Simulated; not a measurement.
A set of 12 reactions (ligand exchange), with CCSD(T)/CBS values in kJ/mol:

```csv
reaction,ΔE
`C=NB(C)[SiH3]` + `[NH2][GeH3]` → `[SiH3][NH][GeH3]` + `C=NBC`,-62.8
`O[SiH](F)NBS` + CH₃OH → `COBS` + `N[SiH](O)F`,-19.5
`C=C[SiH2][SiH](F)F` + HCl → `F[SiH](F)Cl` + `C=C[SiH3]`,-117.0
`C[O][Al]([OH])[O][SiH3]` + `[OH][Sc]([OH])[OH]` → `[OH][Sc]([OH])[O][SiH3]` + `C[O][Al]([OH])[OH]`,-8.3
`[F][GeH2][GeH3]` + `[SiH3][SiH2]S` → `[SiH3][SiH2][S][GeH3]` + `[F][GeH3]`,-24.3
`O[SiH](F)NBS` + `N[SiH3]` → `O[SiH](F)N[SiH3]` + `NBS`,-16.1
`NN([SiH3])[SiH3]` + `B/C=C/O` → `B/C=C/O[SiH3]` + `NN[SiH3]`,-16.9
`CCOBF` + `OCS` → `FBOCS` + `CCO`,-0.3
`C[O][ZnH]` + CH₃SH → `C[S][ZnH]` + CH₃OH,-45.8
`C[B](C)[SnH3]` + CH₃NH₂ → `C[NH][SnH3]` + `CBC`,8.4
`O[SiH2]C#[C][GeH2][OH]` + `N=CF` → `O[SiH2]/N=C/F` + `C#[C][GeH2][OH]`,-17.4
`[GeH3][SnH3]` + H₂S → `[SH][GeH3]` + `[SnH4]`,9.6
```

Calculated with an electronic-structure code (gas phase, PBE0-D4/def2-TZVP geometries, no zero-point term in ΔE). CCSD(T)/CBS adds triple-zeta CCSD(T) − MP2 to the extrapolated MP2 energy (def2 sets, frozen cores). This one scheme is used for every species. Double bonds are as drawn, so ΔE can hold a change between cis and trans. Functionals use def2-TZVPP. B3LYP here is the variant with VWN-RPA as its local correlation; programs differ in this. Elements past krypton have def2 core potentials. For Ge, Sc, Sn outer-core shells are correlated without core-valence functions, which leaves a few kJ/mol of doubt a bond. Scalar relativity is left out up to krypton. One conformer a species, not always the lowest.

Give the mean, mean absolute and largest difference (level minus CCSD(T)/CBS, kJ/mol) for: PBE-D4, r2SCAN-D4, ωB97X-V, ωB97M-V, r2SCAN, PBE0, B3LYP, HF/def2-TZVPP, CCSD(T)/def2-TZVPP, HF/def2-QZVPP, MP2/def2-QZVPP, SCS-MP2/def2-QZVPP, HF/CBS(def2), MP2/CBS(def2). (Best estimate.)

The program gave:
```csv
level,mean,mean absolute,largest
PBE-D4,5.1,5.9,21.2
r2SCAN-D4,0.9,2.5,8.7
ωB97X-V,-0.5,2.4,-9.1
ωB97M-V,-1.2,2.2,-7.2
r2SCAN,0.6,2.6,8.3
PBE0,2.2,4.0,12.0
B3LYP,0.0,3.7,10.7
HF/def2-TZVPP,-7.7,8.5,-21.6
CCSD(T)/def2-TZVPP,0.2,1.7,-7.3
HF/def2-QZVPP,-7.9,8.7,-23.0
MP2/def2-QZVPP,-2.1,2.6,-9.0
SCS-MP2/def2-QZVPP,-2.9,3.9,-9.0
HF/CBS(def2),-8.0,8.8,-23.2
MP2/CBS(def2),-2.1,2.3,-9.0
```

The largest T1 diagnostic in the set is 0.017, for `C[O][ZnH]` (customary mark 0.02).

CCSD(T)/CBS is a level of theory with its own doubt, and the functionals carry their triple-zeta basis error, so these figures describe this set and don't rank the functionals.

Wall-clock times of runs on species here (2 to 13 atoms): PBE-D4/def2-TZVPP single point (46 runs), 0.2 to 6 s each on 2 to 4 threads, plus one NVIDIA H100 GPU for 3 of the runs; B97M-V/def2-TZVPP single point (38 runs), 0.55 to 18 s each on 2 to 4 threads, plus one NVIDIA H100 GPU for one of the runs; MP2/def2-QZVPP single point (35 runs), 3.4 to 37 s each on 2 to 4 threads, plus one NVIDIA H100 GPU for 3 of the runs; PBE0-D4/def2-TZVP vibrational analysis (38 runs), 1.5 s to 5.4 min each on 2 to 4 threads, plus one NVIDIA H100 GPU for one of the runs. They ran on various AMD EPYC, Arm Neoverse and Intel Xeon processors (where recorded). Some hosts and some GPUs were shared with other jobs. The program was a development build.
